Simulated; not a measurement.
Reactions of C₄H₈O (`C=COCC`).

Computed with an electronic-structure code on PBE0-D4/def2-TZVP structures; ΔE is electronic, products minus reactants. CCSD(T)/CBS adds triple-zeta CCSD(T) − MP2 to the extrapolated MP2 energy (def2 sets, frozen cores). This one scheme is used for every species. Functionals use def2-TZVPP. B3LYP here is the variant with VWN-RPA as its local correlation; programs differ in this. For Se outer-core shells are correlated without core-valence functions, which leaves a few kJ/mol of doubt a bond. Scalar relativity is left out up to krypton. One conformer a species, not always the lowest.

| reaction | B3LYP-D4 (kJ/mol) | ωB97X-V (kJ/mol) | CCSD/CBS(def2) (kJ/mol) | CCSD(T)/CBS(def2) (kJ/mol) |
| --- | --- | --- | --- | --- |
| `C=COCC` + `CB(Cl)Cl` → `CCB(Cl)Cl` + `C=COC` | 20 | 20 | 20 | 19 |
| `C=COCC` + `N[Si](O)(F)Cl` → `CN[Si](O)(F)Cl` + `C=COC` | 47 | 50 | 54 | 54 |
| `C=COCC` + CH₃OH → `C=COCOC` + CH₄ | 0 | 1 | 9 | 7 |
| `C=COCC` + `O[SiH2][SeH]` → `C=C[Se][SiH2]O` + ethanol | 2 | 6 | -2 | -4 |
| `C=COCC` + `C1=CC1` → `C=CC1=CC1` + ethanol | -45 | -37 | -45 | -46 |

Largest T1 diagnostic: 0.012, for `C=COC`.

Wall-clock times of runs on species here: PBE0-D4/def2-TZVP vibrational analysis (11 runs), 1.7 s to 3.2 min each. They ran on 2 to 4 threads of various AMD EPYC, Arm Neoverse and Intel Xeon processors (where recorded). Some shared hosts; development build.
